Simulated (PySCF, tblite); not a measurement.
Isomers of C4H11FO2Si, one GFN2-xTB conformer each. Single-point energies are computed at PBE0/pcSseg-1 (PySCF, gas phase, no added dispersion term), electronic only.

Question: Rank them by PBE0/pcSseg-1 energy, lowest first (kcal/mol).
A. `[CH3:1][O:2][Si:3]([CH3:4])([CH2:5][F:6])[O:7][CH3:8]` with C1–O2–Si3–C4 -58°, O2–Si3–C5–F6 -61°, O2–Si3–O7–C8 59°
B. `[CH3:1][CH2:2][O:3][C@H:4]([CH2:5][F:6])[O:7][SiH3:8]` with C1–C2–O3–C4 -171°, C2–O3–C4–C5 -161°, O3–C4–C5–F6 83°, O3–C4–O7–Si8 38°
C. `[CH3:1][O:2][Si@@H:3]([F:4])[O:5][CH:6]([CH3:7])[CH3:8]` with C1–O2–Si3–F4 -176°, O2–Si3–O5–C6 -174°, Si3–O5–C6–C7 -89°
D. `[CH3:1][Si@H:2]([OH:3])[CH2:4][CH2:5][O:6][CH2:7][F:8]` with C1–Si2–O3–H -56°, C1–Si2–C4–C5 -179°, Si2–C4–C5–O6 -178°, C4–C5–O6–C7 -175°, C5–O6–C7–F8 -70°
E. `[CH3:1][O:2][SiH2:3][O:4][C@@H:5]([CH3:6])[CH2:7][F:8]` with C1–O2–Si3–O4 180°, O2–Si3–O4–C5 -176°, Si3–O4–C5–C6 91°, O4–C5–C7–F8 172°
F. `[CH3:1][CH2:2][Si:3]([F:4])([O:5][CH3:6])[O:7][CH3:8]` with C1–C2–Si3–F4 177°, C2–Si3–O5–C6 62°, C2–Si3–O7–C8 178°

Answer: F (0.0), C (5.4), A (49.5), D (61.0), E (61.8), B (87.5).

As drawn, the lowest has an Si–F bond and an Si–C bond, which the highest lacks. Neighbours under 2.5 kcal/mol apart (C[Si@H](O)CCOCF and CO[SiH2]O[C@@H](C)CF) can change places with a better method, another conformer or zero-point energy. GFN2-xTB itself gives, in the same order: 19.1, 0.0, 64.7, 82.5, 39.8, 67.8. GFN2-xTB puts CO[Si@@H](F)OC(C)C lowest instead; measured from each level's own lowest isomer, the values differ by up to 22.0 kcal/mol (CO[SiH2]O[C@@H](C)CF: 39.8 against 61.8).

Q: Which frontier levels, dipoles and rotational constants go with these structures?

A: 
```
              SMILES  HOMO (eV, PBE0/pcSseg-1)  LUMO (eV)  dipole (D)       A, B, C (MHz)
     CC[Si](F)(OC)OC                     -8.26       1.11        1.38    1635, 1470, 1114
  CO[Si@@H](F)OC(C)C                     -8.50       1.23        2.94  2525, 974.4, 858.8
     CO[Si](C)(CF)OC                     -7.59       1.07        1.82    1945, 1246, 1042
     C[Si@H](O)CCOCF                     -8.19       0.89        1.85  4087, 597.4, 544.7
CO[SiH2]O[C@@H](C)CF                     -8.14       0.49        2.31  4750, 652.4, 617.9
 CCO[C@H](CF)O[SiH3]                     -8.21       0.41        1.75   1564, 1375, 811.7
```

Q: What happens when harmonic zero-point energies from GFN2-xTB frequencies are added?

A: 
```tsv
SMILES	ZPE (kcal/mol)	electronic (kcal/mol)	with ZPE (kcal/mol)
CC[Si](F)(OC)OC	94.8	0.0	0.0
CO[Si@@H](F)OC(C)C	94.1	5.4	4.7
CO[Si](C)(CF)OC	93.5	49.5	48.2
C[Si@H](O)CCOCF	92.5	61.0	58.6
CO[SiH2]O[C@@H](C)CF	92.4	61.8	59.3
CCO[C@H](CF)O[SiH3]	90.7	87.5	83.4
```

The zero-point energies span 4.1 kcal/mol. The order is unchanged.

Wall time of the runs with 19 atoms in the input: PBE0/pcSseg-1 NMR shielding in PySCF (6 runs), 31 to 48 s each. They ran on one thread of Arm Neoverse V1 or Arm Neoverse V2. The hosts were shared with other jobs.
